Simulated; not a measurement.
Starting geometry of a relaxation: [ScH2]+, start shape: linear.

```xyz
3

Sc     0.0000     0.0000     0.0000
H      0.0000     0.0000     2.1068
H      0.0000     0.0000    -2.1068
```
Charge +1, spin multiplicity 1.

Task: Does this structure survive relaxation with frozen-core MP2/def2-TZVP, restricted, and what comes out?

Result: After 5 energy evaluations the energy has fallen by 0.80 eV and the intended bonds are there, in a shape that is linear. The end point (D∞h): saddle of order 2, 873i, 873i cm⁻¹. The lowest imaginary mode moves mainly H2, H3. The symmetry of the start probably held the run here.
Displaced along the imaginary mode, the structure relaxes by a further 0.93 eV and now the bonds are those of the previous point, in a shape that is bent, 108° (now against before: H–Sc 1.73 against 1.81 Å; sorted bond angles differing by up to 72°). The end point (C2v): minimum.

Final geometry:
```xyz
3

Sc     0.5478     0.0000     0.0000
H     -0.4694     0.0000     1.3963
H     -0.4694     0.0000    -1.3963
```

Frozen core orbitals: 5, fewer than the noble-gas cores hold. Bonds are judged by distance (1.2 times the sum of covalent radii, 1.32 for bridging hydrogen, 1.5 where pieces are held stiffly; atoms across a flat four-ring of two O, N, S or halogen bridges, and doubly bridged s-block atoms, are not joined).
